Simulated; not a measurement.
Several settings on one geometry of B2C3 (that of the charge 0 singlet, r2SCAN-D4/def2-SVP). The program on 2 threads of Arm Neoverse V1 on a shared host; times are rough.

```xyz
5

B     0.250   -1.146   -0.039
B     1.130    0.310   -0.073
C     0.276    1.431    0.010
C    -1.138   -0.908    0.060
C    -0.518    0.314    0.042
```

Totals from different functionals, basis sets or treatments of relativity can't be compared as stabilities.

DK, ANO-RCC and x2c sets are all-electron and run with scalar relativity unless a key says otherwise. Correlated methods freeze 5 core orbitals.

The spins typed aren't always the lowest for that charge.

**Question.** Give the basis size and estimate the energy, ⟨S²⟩, dipole and time of these runs.

| run | method | charge | state | further keys |
| --- | --- | --- | --- | --- |
| 1 | RKS rPW86-PBE-rVV10/def2-SVP | 0 | singlet | scf: {omitted_lower_state_checks: [starts]}; forces asked |
| 2 | RKS PBE0-D3(BJ)-ATM/cc-pVTZ-DK | 0 | singlet | point_charges: [{charge: -1.00, position_ang: [4.799, 0.872, -0.908]}]; scf: {omitted_lower_state_checks: [starts]}; forces asked |
| 3 | RKS r2SCANh/def2-TZVPP | 0 | singlet | scf: {omitted_lower_state_checks: [starts]}; forces asked |
| 4 | UKS PBEsol-D4/def2-SVPD | -1 | doublet | forces asked |
| 5 | UKS LDA (SPW92)/cc-pVDZ | 0 | triplet | scf: {omitted_lower_state_checks: [starts]}; forces asked |
| 6 | RKS PBE0-DH/def2-SVPD | 0 | singlet | scf: {omitted_lower_state_checks: [starts]} |
| 7 | UKS B3LYP5/cc-pVTZ | 0 | singlet | pseudopotentials: {relativity: none}; scf: {omitted_lower_state_checks: [starts]}; forces asked |
| 8 | UKS ωB97X-V/def2-SVP | 1 | doublet | accuracy: high; forces asked |

**Answer.** 
| run | functions | energy (Eh) | ⟨S²⟩ | dipole (D) | wall time |
| --- | --- | --- | --- | --- | --- |
| 1 | 70 | -163.8628 | – | 2.20 | 2.7 s |
| 2 | 150 | -163.6007 | – | 4.12 | 2.2 s |
| 3 | 155 | -163.6331 | – | 2.67 | 3.8 s |
| 4 | 100 | -162.7037 | 0.75 | – | 4 s |
| 5 | 70 | -162.0539 | 2.00 | 2.21 | 1.4 s |
| 6 | 100 | -163.3409 | – | – | 1.8 s |
| 7 | 150 | -163.6327 | 0.10 | 2.59 | 14 s |
| 8 | 70 | -163.1628 | 1.10 | – | 57 s |

At RKS PBE0-DH/def2-SVPD the restricted singlet is unstable: a solution with broken spin symmetry lies lower. At UKS B3LYP5/cc-pVTZ the unrestricted singlet has broken spin symmetry (⟨S²⟩ up to 0.10). At UKS ωB97X-V/def2-SVP the charge 1 doublet is spin-contaminated (final ⟨S²⟩ up to 1.10, 0.75 for a pure state).
